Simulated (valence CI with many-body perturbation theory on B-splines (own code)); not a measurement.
Values are calculated unless marked as measured or tabulated.
## Db98+ in three bases

Method: configuration interaction combined with many-body perturbation theory (CI+MBPT): five valence electrons over a frozen Dirac-Fock core [He], radial functions for each j: 9 s, 9 p, 8 d, 6 f, 3 g, 1 h, with the one-electron correlation potential Σ1 (screened to all orders), the two-electron term Σ2, the three-electron term Σ3, Breit, model QED; selected single and double excitations, second order for the rest, scaled by the run's own slope (own B-spline code, finite nucleus).

No measured spectrum was set against this ion. As an estimate, large intervals hold to a few tenths of a per cent, small ones and those within an open d or f shell to about a per cent. Among the levels kept, up to 2300 cm⁻¹ of a level comes from second order outside the variational space, and about a tenth of that is noise between levels of different J, which matters for small intervals.

The reference run has the lowest level (2s^2 2p1/2^2 2p3/2) J=3/2 and an ionisation energy of 35334.3 eV. Its largest variational space holds 20000 state functions.

Levels are named by their leading jj configuration (3d3/2^4 stands for four electrons in 3d with j = 3/2), which in mixed levels can hold well under half, so a name can repeat and another be missing. Letters in brackets count levels of one name in rising energy.

Changed runs:
A. basis 6 s, 6 p, 5 d, 3 f, 1 g
B. basis 5 s, 5 p, 4 d, 2 f

Excitation energies of the reference run in Ry, and shifts in cm⁻¹:

```csv
Level,Reference,A,B
(2s^2 2p1/2 2p3/2^2) J=3/2,572.5,+1120,+871
(2s^2 2p1/2 2p3/2^2) J=5/2,573.6,+1466,+1560
(2s^2 2p1/2 2p3/2^2) J=1/2,581.0,+1057,+1050
(2s 2p1/2^2 2p3/2^2) J=5/2,617.3,+718,-266
(2s 2p1/2^2 2p3/2^2) J=1/2,630.6,+372,-606
(2s 2p1/2^2 2p3/2^2) J=3/2,630.8,+723,+33
(2s^2 2p3/2^3) J=3/2,1156.8,+1805,+1556
(2s 2p1/2 2p3/2^3) J=3/2 [a],1194.6,+1171,+4.1
(2s 2p1/2 2p3/2^3) J=5/2,1197.5,+1942,+1116
(2s 2p1/2 2p3/2^3) J=3/2 [b],1207.3,+1738,+1085
(2s 2p1/2 2p3/2^3) J=1/2,1207.4,+1664,+818
(2p1/2^2 2p3/2^3) J=3/2,1256.9,+514,-950
Ionisation energy (eV),35334.3,+0.041,-0.034
```

Cost: 3 timed runs behind this took 16 to 37 s of wall time each, on one thread of Arm Neoverse N1. The hosts were shared with other jobs.
